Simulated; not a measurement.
Molecular dynamics of Cl3FSi

Input file:

```yaml
crystal:
  periodic: [false, false, false]
  atoms:
    - { symbol: Si, position_ang: [0.006535, 0.010611, 0.004696] }
    - { symbol: Cl, position_ang: [0.004167, 0.006935, 2.105669] }
    - { symbol: Cl, position_ang: [1.986765, 0.006958, -0.69728] }
    - { symbol: Cl, position_ang: [-0.986581, 1.723649, -0.697672] }
    - { symbol: F, position_ang: [-0.754385, -1.307453, -0.533513] }
basis:
  gaussian: { orbitals: STO-3G }
hamiltonian:
  xc: b3lyp
  dispersion: d4
md:
  timestep: 2.0
  n_steps: 500
  ensemble: nvt_langevin
  temperature: 3000.0
  initial_velocities: maxwell_boltzmann
  seed: 445876
  friction: 0.02
```

Command:

```bash
$ dft run input.yaml --threads 1 --pin off --max-ram 2048MiB --backend cpu --events-out ev --progress --plain --runs-dir out
```

It starts from a relaxed structure.

Output, in part (step lines, the closing report, with atoms numbered from 0):

```
md step     0: t =     0.00 fs  T =  2400.0 K  F+E_penalty+E_count = -47626.81559851 eV  E_kin = 1.551120 eV  (20 SCF iters)
[... lines left out ...]
Total energy: -47625.87238759 eV, -1750.2185282683 hartree
Atom 0 at    -0.123395     1.720459     1.386711 Å, force    -1.907313    -1.866114    -1.626867 eV/Å
Atom 1 at     1.607669     2.589361     1.037552 Å, force     3.510454     2.471901    -0.183497 eV/Å
Atom 2 at     0.312063     0.107263    -0.091488 Å, force    -1.066577     0.203252     1.471786 eV/Å
Atom 3 at    -1.686439     2.809636     0.466292 Å, force    -0.056965    -0.170472     0.453720 eV/Å
Atom 4 at    -0.266805     1.685503     2.997956 Å, force    -0.479599    -0.638567    -0.115142 eV/Å
Dipole moment:    -0.177100    -0.082745     0.629763 e Å
```

The steps, from the saved trajectory:

```json
{"time (fs)": "0", "T (K)": "2400", "potential energy less start (eV)": "0.000"}
{"time (fs)": "32", "T (K)": "1730", "potential energy less start (eV)": "1.059"}
{"time (fs)": "64", "T (K)": "1837", "potential energy less start (eV)": "0.969"}
{"time (fs)": "96", "T (K)": "1835", "potential energy less start (eV)": "0.730"}
{"time (fs)": "128", "T (K)": "1054", "potential energy less start (eV)": "0.592"}
{"time (fs)": "160", "T (K)": "3522", "potential energy less start (eV)": "1.701"}
{"time (fs)": "192", "T (K)": "3465", "potential energy less start (eV)": "0.721"}
{"time (fs)": "224", "T (K)": "2177", "potential energy less start (eV)": "1.472"}
{"time (fs)": "256", "T (K)": "4621", "potential energy less start (eV)": "0.954"}
{"time (fs)": "288", "T (K)": "1727", "potential energy less start (eV)": "1.927"}
{"time (fs)": "320", "T (K)": "2093", "potential energy less start (eV)": "1.603"}
{"time (fs)": "352", "T (K)": "2192", "potential energy less start (eV)": "0.663"}
{"time (fs)": "384", "T (K)": "2411", "potential energy less start (eV)": "0.727"}
{"time (fs)": "416", "T (K)": "3908", "potential energy less start (eV)": "0.683"}
{"time (fs)": "448", "T (K)": "2374", "potential energy less start (eV)": "0.988"}
{"time (fs)": "480", "T (K)": "3225", "potential energy less start (eV)": "1.039"}
{"time (fs)": "512", "T (K)": "3192", "potential energy less start (eV)": "0.864"}
{"time (fs)": "544", "T (K)": "4555", "potential energy less start (eV)": "1.229"}
{"time (fs)": "576", "T (K)": "4016", "potential energy less start (eV)": "1.311"}
{"time (fs)": "608", "T (K)": "4952", "potential energy less start (eV)": "0.729"}
{"time (fs)": "640", "T (K)": "3480", "potential energy less start (eV)": "0.748"}
{"time (fs)": "672", "T (K)": "3050", "potential energy less start (eV)": "0.768"}
{"time (fs)": "704", "T (K)": "3156", "potential energy less start (eV)": "1.161"}
{"time (fs)": "736", "T (K)": "2982", "potential energy less start (eV)": "1.026"}
{"time (fs)": "768", "T (K)": "3748", "potential energy less start (eV)": "2.125"}
{"time (fs)": "800", "T (K)": "3072", "potential energy less start (eV)": "1.350"}
{"time (fs)": "832", "T (K)": "2555", "potential energy less start (eV)": "0.439"}
{"time (fs)": "864", "T (K)": "1603", "potential energy less start (eV)": "1.982"}
{"time (fs)": "896", "T (K)": "4673", "potential energy less start (eV)": "1.284"}
{"time (fs)": "928", "T (K)": "4820", "potential energy less start (eV)": "0.798"}
{"time (fs)": "960", "T (K)": "2540", "potential energy less start (eV)": "1.326"}
{"time (fs)": "992", "T (K)": "3973", "potential energy less start (eV)": "1.851"}
```

All steps were run. The mean temperature of the second half is 12 % above the set value. A run of 1 ps of so small a system gives no equilibrium averages. Limits of this set-up: minimal basis.

The same pairs are bonded in the first frame and the last. Pairs count as bonded within 1.25 times the sum of covalent radii (0.12 Å more for H–H).

Last frame:

```xyz
5
Properties=species:S:1:pos:R:3
Si -0.123 1.720 1.387
Cl 1.608 2.589 1.038
Cl 0.312 0.107 -0.091
Cl -1.686 2.810 0.466
F -0.267 1.685 2.998
```

The run took 14 min on 1 thread of Arm Neoverse V1 (shared host), peak memory 0.11 GiB.
